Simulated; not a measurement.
# Molecular dynamics of H₃SiZn

The input (input.yaml):

```yaml
crystal:
  periodic: [false, false, false]
  atoms:
    - { symbol: Si, position_ang: [-0.15221, 0.075847, -0.056002] }
    - { symbol: Zn, position_ang: [2.018519, -1.00768, 0.737824] }
    - { symbol: H, position_ang: [-1.170495, 0.131802, 1.031287] }
    - { symbol: H, position_ang: [-0.762936, -0.674257, -1.190113] }
    - { symbol: H, position_ang: [0.067122, 1.474288, -0.522985] }
magnetization:
  spin_polarized: true
  initial_magnetization: 1
basis:
  gaussian: { orbitals: def2-SVP }
hamiltonian:
  xc: hf
md:
  timestep: 0.5
  n_steps: 250
  ensemble: nve_milne
  temperature: 700.0
  initial_velocities: maxwell_boltzmann
  seed: 138839
  masses: [{ species: H, mass: 10.0 }]
```

Run as:

```bash
$ dft run input.yaml --threads 2 --pin off --max-ram 3072MiB --backend cpu --events-out ev --progress --plain --runs-dir out
```

It starts from a relaxed structure.

Output, in part (one step line in 5, the closing report, with atoms numbered from 0):

```
md step     0: t =     0.00 fs  T =   700.0 K  F+E_penalty+E_count = -56276.13268345 eV  E_kin = 0.271446 eV  conserved = -56275.86123746 eV  (36 SCF iters)
md step     5: t =     2.50 fs  T =   669.9 K  F+E_penalty+E_count = -56276.12102009 eV  E_kin = 0.259782 eV  conserved = -56275.86123789 eV  (29 SCF iters)
md step    10: t =     5.00 fs  T =   591.5 K  F+E_penalty+E_count = -56276.09061024 eV  E_kin = 0.229373 eV  conserved = -56275.86123768 eV  (29 SCF iters)
md step    15: t =     7.50 fs  T =   490.5 K  F+E_penalty+E_count = -56276.05144696 eV  E_kin = 0.190209 eV  conserved = -56275.86123779 eV  (25 SCF iters)
md step    20: t =    10.00 fs  T =   394.5 K  F+E_penalty+E_count = -56276.01420591 eV  E_kin = 0.152968 eV  conserved = -56275.86123806 eV  (25 SCF iters)
md step    25: t =    12.50 fs  T =   323.6 K  F+E_penalty+E_count = -56275.98673030 eV  E_kin = 0.125492 eV  conserved = -56275.86123853 eV  (26 SCF iters)
md step    30: t =    15.00 fs  T =   286.1 K  F+E_penalty+E_count = -56275.97217581 eV  E_kin = 0.110938 eV  conserved = -56275.86123807 eV  (26 SCF iters)
md step    35: t =    17.50 fs  T =   276.8 K  F+E_penalty+E_count = -56275.96857769 eV  E_kin = 0.107340 eV  conserved = -56275.86123817 eV  (26 SCF iters)
md step    40: t =    20.00 fs  T =   279.9 K  F+E_penalty+E_count = -56275.96977455 eV  E_kin = 0.108536 eV  conserved = -56275.86123858 eV  (25 SCF iters)
md step    45: t =    22.50 fs  T =   275.2 K  F+E_penalty+E_count = -56275.96794736 eV  E_kin = 0.106709 eV  conserved = -56275.86123797 eV  (30 SCF iters)
md step    50: t =    25.00 fs  T =   249.0 K  F+E_penalty+E_count = -56275.95779682 eV  E_kin = 0.096558 eV  conserved = -56275.86123849 eV  (30 SCF iters)
md step    55: t =    27.50 fs  T =   205.6 K  F+E_penalty+E_count = -56275.94097323 eV  E_kin = 0.079735 eV  conserved = -56275.86123803 eV  (25 SCF iters)
md step    60: t =    30.00 fs  T =   170.2 K  F+E_penalty+E_count = -56275.92723922 eV  E_kin = 0.066001 eV  conserved = -56275.86123792 eV  (25 SCF iters)
md step    65: t =    32.50 fs  T =   174.7 K  F+E_penalty+E_count = -56275.92896654 eV  E_kin = 0.067728 eV  conserved = -56275.86123833 eV  (22 SCF iters)
md step    70: t =    35.00 fs  T =   232.4 K  F+E_penalty+E_count = -56275.95135449 eV  E_kin = 0.090116 eV  conserved = -56275.86123853 eV  (22 SCF iters)
md step    75: t =    37.50 fs  T =   325.0 K  F+E_penalty+E_count = -56275.98728023 eV  E_kin = 0.126041 eV  conserved = -56275.86123909 eV  (22 SCF iters)
md step    80: t =    40.00 fs  T =   415.2 K  F+E_penalty+E_count = -56276.02225444 eV  E_kin = 0.161016 eV  conserved = -56275.86123893 eV  (30 SCF iters)
md step    85: t =    42.50 fs  T =   471.3 K  F+E_penalty+E_count = -56276.04398119 eV  E_kin = 0.182742 eV  conserved = -56275.86123896 eV  (38 SCF iters)
md step    90: t =    45.00 fs  T =   481.1 K  F+E_penalty+E_count = -56276.04779431 eV  E_kin = 0.186555 eV  conserved = -56275.86123944 eV  (29 SCF iters)
md step    95: t =    47.50 fs  T =   450.8 K  F+E_penalty+E_count = -56276.03606007 eV  E_kin = 0.174821 eV  conserved = -56275.86123890 eV  (25 SCF iters)
md step   100: t =    50.00 fs  T =   396.6 K  F+E_penalty+E_count = -56276.01504364 eV  E_kin = 0.153804 eV  conserved = -56275.86123922 eV  (21 SCF iters)
md step   105: t =    52.50 fs  T =   337.4 K  F+E_penalty+E_count = -56275.99206630 eV  E_kin = 0.130826 eV  conserved = -56275.86124007 eV  (22 SCF iters)
md step   110: t =    55.00 fs  T =   289.3 K  F+E_penalty+E_count = -56275.97341963 eV  E_kin = 0.112179 eV  conserved = -56275.86124075 eV  (22 SCF iters)
md step   115: t =    57.50 fs  T =   261.6 K  F+E_penalty+E_count = -56275.96269154 eV  E_kin = 0.101450 eV  conserved = -56275.86124104 eV  (21 SCF iters)
md step   120: t =    60.00 fs  T =   253.6 K  F+E_penalty+E_count = -56275.95959769 eV  E_kin = 0.098357 eV  conserved = -56275.86124111 eV  (21 SCF iters)
md step   125: t =    62.50 fs  T =   254.5 K  F+E_penalty+E_count = -56275.95991684 eV  E_kin = 0.098675 eV  conserved = -56275.86124203 eV  (21 SCF iters)
md step   130: t =    65.00 fs  T =   247.5 K  F+E_penalty+E_count = -56275.95723210 eV  E_kin = 0.095990 eV  conserved = -56275.86124177 eV  (25 SCF iters)
md step   135: t =    67.50 fs  T =   220.2 K  F+E_penalty+E_count = -56275.94663517 eV  E_kin = 0.085394 eV  conserved = -56275.86124158 eV  (25 SCF iters)
md step   140: t =    70.00 fs  T =   174.7 K  F+E_penalty+E_count = -56275.92899028 eV  E_kin = 0.067749 eV  conserved = -56275.86124102 eV  (22 SCF iters)
md step   145: t =    72.50 fs  T =   132.0 K  F+E_penalty+E_count = -56275.91244706 eV  E_kin = 0.051206 eV  conserved = -56275.86124133 eV  (22 SCF iters)
md step   150: t =    75.00 fs  T =   121.3 K  F+E_penalty+E_count = -56275.90828692 eV  E_kin = 0.047045 eV  conserved = -56275.86124151 eV  (22 SCF iters)
md step   155: t =    77.50 fs  T =   159.7 K  F+E_penalty+E_count = -56275.92317717 eV  E_kin = 0.061936 eV  conserved = -56275.86124166 eV  (22 SCF iters)
md step   160: t =    80.00 fs  T =   240.9 K  F+E_penalty+E_count = -56275.95465595 eV  E_kin = 0.093414 eV  conserved = -56275.86124185 eV  (22 SCF iters)
md step   165: t =    82.50 fs  T =   341.4 K  F+E_penalty+E_count = -56275.99362302 eV  E_kin = 0.132381 eV  conserved = -56275.86124181 eV  (25 SCF iters)
md step   170: t =    85.00 fs  T =   435.4 K  F+E_penalty+E_count = -56276.03008841 eV  E_kin = 0.168847 eV  conserved = -56275.86124157 eV  (30 SCF iters)
md step   175: t =    87.50 fs  T =   504.8 K  F+E_penalty+E_count = -56276.05698557 eV  E_kin = 0.195744 eV  conserved = -56275.86124201 eV  (30 SCF iters)
md step   180: t =    90.00 fs  T =   541.5 K  F+E_penalty+E_count = -56276.07120668 eV  E_kin = 0.209965 eV  conserved = -56275.86124175 eV  (38 SCF iters)
md step   185: t =    92.50 fs  T =   547.2 K  F+E_penalty+E_count = -56276.07343788 eV  E_kin = 0.212196 eV  conserved = -56275.86124140 eV  (29 SCF iters)
md step   190: t =    95.00 fs  T =   531.7 K  F+E_penalty+E_count = -56276.06742784 eV  E_kin = 0.206186 eV  conserved = -56275.86124189 eV  (29 SCF iters)
md step   195: t =    97.50 fs  T =   508.6 K  F+E_penalty+E_count = -56276.05845317 eV  E_kin = 0.197211 eV  conserved = -56275.86124238 eV  (25 SCF iters)
md step   200: t =   100.00 fs  T =   489.7 K  F+E_penalty+E_count = -56276.05112881 eV  E_kin = 0.189886 eV  conserved = -56275.86124231 eV  (25 SCF iters)
md step   205: t =   102.50 fs  T =   480.0 K  F+E_penalty+E_count = -56276.04739023 eV  E_kin = 0.186148 eV  conserved = -56275.86124232 eV  (29 SCF iters)
md step   210: t =   105.00 fs  T =   475.5 K  F+E_penalty+E_count = -56276.04564102 eV  E_kin = 0.184399 eV  conserved = -56275.86124232 eV  (29 SCF iters)
md step   215: t =   107.50 fs  T =   465.3 K  F+E_penalty+E_count = -56276.04168725 eV  E_kin = 0.180445 eV  conserved = -56275.86124229 eV  (29 SCF iters)
md step   220: t =   110.00 fs  T =   438.5 K  F+E_penalty+E_count = -56276.03126912 eV  E_kin = 0.170027 eV  conserved = -56275.86124228 eV  (29 SCF iters)
md step   225: t =   112.50 fs  T =   391.1 K  F+E_penalty+E_count = -56276.01290445 eV  E_kin = 0.151663 eV  conserved = -56275.86124181 eV  (29 SCF iters)
md step   230: t =   115.00 fs  T =   329.8 K  F+E_penalty+E_count = -56275.98912062 eV  E_kin = 0.127879 eV  conserved = -56275.86124162 eV  (29 SCF iters)
md step   235: t =   117.50 fs  T =   268.0 K  F+E_penalty+E_count = -56275.96516300 eV  E_kin = 0.103921 eV  conserved = -56275.86124153 eV  (37 SCF iters)
md step   240: t =   120.00 fs  T =   220.3 K  F+E_penalty+E_count = -56275.94665994 eV  E_kin = 0.085419 eV  conserved = -56275.86124143 eV  (26 SCF iters)
md step   245: t =   122.50 fs  T =   198.9 K  F+E_penalty+E_count = -56275.93836499 eV  E_kin = 0.077123 eV  conserved = -56275.86124186 eV  (26 SCF iters)
md step   250: t =   125.00 fs  T =   212.3 K  F+E_penalty+E_count = -56275.94356972 eV  E_kin = 0.082328 eV  conserved = -56275.86124188 eV  (37 SCF iters)
Total energy: -56275.94356972 eV, -2068.1027809827 hartree
Atom 0 at    -0.119499     0.078642    -0.120512 Å, force     0.305302    -1.079501     0.458201 eV/Å
Atom 1 at     1.990746    -0.987925     0.741392 Å, force     0.196189    -0.148686     0.019333 eV/Å
Atom 2 at    -1.074888     0.064076     0.962359 Å, force    -0.540037     0.179993     0.961758 eV/Å
Atom 3 at    -0.869207    -0.735816    -1.092414 Å, force     0.115983     0.210687    -0.756124 eV/Å
Atom 4 at     0.167494     1.466565    -0.393910 Å, force    -0.077436     0.837507    -0.683168 eV/Å
Dipole moment:     0.320727    -0.117220     0.050165 e Å
```

All steps were run. The conserved energy stayed within 0.0011 meV per atom of its start (net change -0.001 meV per atom), so the integration is sound. Over the second half the temperature averaged 0.50 of the 700 K drawn at the start: a run that starts near a minimum puts about half its kinetic energy into the potential. A run of 0.12 ps of so small a system gives no equilibrium averages.

The same pairs are bonded in the first frame and the last. Pairs count as bonded within 1.25 times the sum of covalent radii (0.12 Å more for H–H).

Last frame:

```xyz
5
Properties=species:S:1:pos:R:3
Si -0.119 0.079 -0.120
Zn 1.991 -0.988 0.741
H -1.075 0.064 0.962
H -0.869 -0.736 -1.092
H 0.168 1.467 -0.394
```

The run took 3.4 min on 2 threads of Arm Neoverse N1 (shared host), peak memory 0.14 GiB.
